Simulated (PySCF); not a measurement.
## C₆ coefficients of unlike pairs at PBE0

Calculated with PySCF 2.14 from the dipole response of each species, C₆(A,B) = (3/π) ∫ α_A(iu) α_B(iu) du, in atomic units, from isotropic polarisabilities. For ions this is the dispersion term alone; charge-induced terms of lower order in 1/R come first.

| species | configuration | basis | relativity | α (bohr³) | C₆ (like pair) |
| --- | --- | --- | --- | --- | --- |
| Ru⁺ | [Kr] 4d7 (4F) | aug-cc-pVTZ-PP with one added diffuse shell each of s, p, d, f, g type with ECP28MDF (7s7p6d4f3g) | core potential | 15.60 | 99.22 |
| At | [Xe] 4f14 5d10 6s2 6p5 (2P) | aug-cc-pVTZ-PP with one added diffuse shell each of d, f type with ECP60MDF (6s5p5d3f) | core potential | 40.10 | 488.1 |
| Tl²⁺ | [Xe] 4f14 5d10 6s1 (2S) | aug-cc-pVQZ-PP with one added diffuse shell each of s, p, d, f, g type with ECP60MDF (8s8p6d4f3g) | core potential | 12.51 | 77.38 |
| Zn | [Ar] 3d10 4s2 (1S) | def2-QZVPPD (11s6p5d4f2g) | none | 43.44 | 326.3 |

Estimate C₆ for Zn with At.

The integral gives 386.5. The combination rule 2 C_A C_B / (C_A α_B/α_A + C_B α_A/α_B) gives 383.8 and the geometric mean 399.1.

No spin-orbit coupling is included.

The other pairs:

```csv
pair,C₆
"Tl²⁺, At",187.4
"Zn, Tl²⁺",141.0
"Zn, Ru⁺",165.2
"At, Ru⁺",216.2
"Tl²⁺, Ru⁺",87.32
```
